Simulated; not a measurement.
Program: an electronic-structure code. Geometries: PBE0-D4/def2-TZVP. ΔE: electronic, gas phase. CBS: MP2 limit from def2 TZ/QZ plus the TZ coupled-cluster correction, frozen cores. This one scheme is used for every species. Functionals use def2-TZVPP. For Ge outer-core shells are correlated without core-valence functions, which leaves a few kJ/mol of doubt a bond. Scalar relativity is left out up to krypton. Each species was taken in one conformer, which may not be the lowest.

Reaction (ligand exchange at a Ge–S bond): `C[S][GeH]([F])[Cl]` + `C=N` → `C=[N][GeH]([F])[Cl]` + CH₃SH

| level | ΔE (kcal/mol) |
| --- | --- |
| revPBE-D4 | 9.4 |
| LC-ωPBE | 7.7 |
| RPA@PBE/def2-TZVPP | 7.1 |
| HF/def2-SVP | 5.9 |
| MP2/def2-SVP | 6.6 |
| MP2/def2-TZVPP | 7.7 |
| HF/def2-QZVPP | 5.9 |
| MP2/def2-QZVPP | 8.0 |

**Question.** What does CCSD(T)/CBS give? (Estimate.)

**Answer.** Computed: +8.2 kcal/mol. The listed levels differ from it by 1.2, -0.5, -1.1, -2.3, -1.6, -0.5, -2.3, -0.2 kcal/mol.

**Question.** What do rigid-rotor, harmonic-oscillator terms from PBE0-D4/def2-TZVP frequencies (298.15 K, 1 bar) make of the CCSD(T)/CBS value? (Estimate.)

**Answer.** The program gave: ΔZPE = -1.5 kcal/mol, ΔH = +6.4 kcal/mol, ΔS = -6 J/(mol·K), ΔG = +6.8 kcal/mol. Modes under 50 cm⁻¹ make the entropy rough.

Largest T1 diagnostic among the species: 0.012.

At CCSD(T), def2-SVP lies −1.3 kcal/mol from the extrapolated value and def2-TZVPP −0.7 kcal/mol. Leaving LDA and LC-ωPBE aside and taking each functional with its dispersion term where it has one, the values, not all of them listed here, spread over 2.1 kcal/mol, from CAM-B3LYP-D4 to PBE-D4. LDA lies −0.8 kcal/mol from PBE without D4. The D4 term adds +0.8 kcal/mol with B3LYP and +0.5 kcal/mol with PBE0; it sums over pairs of atoms, weighted by their polarisabilities, and B3LYP, whose exchange is more repulsive, gets the larger term.

CCSD(T)/CBS has its own doubt, a few kJ/mol and more with outer-core shells, so smaller differences from it don't rank the levels.

B3LYP here is the variant with VWN-RPA as its local correlation; programs differ in this.

Wall times of runs on species here (5 to 9 atoms): revPBE-D4/def2-TZVPP single point (4 runs), 0.3 to 2.1 s each on 2 to 4 threads; PBE0-D4/def2-TZVPP single point (4 runs), 0.35 to 3.8 s each on 2 to 4 threads; CAM-B3LYP-D4/def2-TZVPP single point (4 runs), 0.45 to 4.5 s each on 2 to 4 threads; MP2/def2-QZVPP single point (2 runs), 12 to 22 s each on 4 threads; PBE0-D4/def2-TZVP relaxation (4 runs), 2.7 to 52 s each on 2 to 4 threads; PBE0-D4/def2-TZVP vibrational analysis (4 runs), 7.5 s to 2.3 min each on 2 to 4 threads. They ran on Arm Neoverse V2 or Intel Xeon 6975P-C (where recorded). Some hosts were shared with other jobs. The program was a development build.
